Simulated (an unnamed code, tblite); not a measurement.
Removing an electron: Al(CNMe)H3 (C₂H₆AlN). The state is a singlet with charge 0. Geometry: r2SCAN-D4/def2-SVP. The unnamed code, gas phase; energy differences of separate SCF runs; the oxidised species was run as a doublet alone.

Cartesian coordinates in Å:
```
Al -2.071 -0.984 -0.806
C -0.295 -0.142 -0.115
N 0.700 0.330 0.272
C 1.900 0.903 0.739
H 2.737 0.216 0.548
H 1.824 1.091 1.820
H 2.083 1.854 0.217
H -3.086 0.200 -0.422
H -2.102 -2.308 0.103
H -1.690 -1.159 -2.355
```

The xTB rows come from tblite. HOMO above LUMO, or a gap near zero within one spin, warns that the state may not be the lowest or that an electron is smeared out.

```tsv
level	−HOMO (eV)	vertical IE (eV)	−LUMO (eV)	HOMO–LUMO gap (eV)	remarks
GFN1-xTB	11.21	14.30	7.62	3.60	–
GFN2-xTB	10.02	13.10	8.10	1.92	–
r2SCAN-D4/def2-TZVP	6.42	9.41	1.87	4.54	gap within one spin near zero (+1 doublet)
PBE0-D4/def2-TZVP	7.34	9.57	1.06	6.28	–
```

Relaxing the oxidised species (r2SCAN-D4/def2-SVP) changes its energy by -0.70 eV at PBE0-D4/def2-TZVP, so the adiabatic ionisation energy to this nearest minimum is 8.87 eV.  Run but left out: PBE-D4/def2-TZVP (charge +1 doublet: an occupied level 0.25 eV above an empty one).  Raw xTB energy differences between charge states are shifted by several eV; the methods need an empirical correction for them.

Wall time of the runs with 10 atoms in the input: PBE0-D4/def2-TZVP single point in the unnamed code (3 runs), 2.3 to 4 s each on 4 threads; r2SCAN-D4/def2-TZVP single point in the unnamed code (2 runs), 2.6 to 5.5 s each on 4 threads. They ran on Arm Neoverse V1. The hosts were shared with other jobs. The unnamed code was a development build.
